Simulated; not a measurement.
The gradient vanishes at this geometry of ZrF3 (point group D3h).

```xyz
4

Zr     0.0002     0.0003     0.0001
F      1.8851    -0.2430    -0.1590
F     -0.8908    -0.4830     1.6155
F     -0.9943     0.7256    -1.4566
```
Charge 0, spin multiplicity 2.

Q: A frequency calculation with r2SCAN/def2-TZVP with def2 ECPs, unrestricted as run follows. What does it show?

A: Minimum. Modes (cm⁻¹): 56, 156, 156, 639, 676, 676. No other multiplicity that converged ends lower. At this point <S²> = 0.75. Spin–orbit coupling is left out, which matters for heavy atoms.
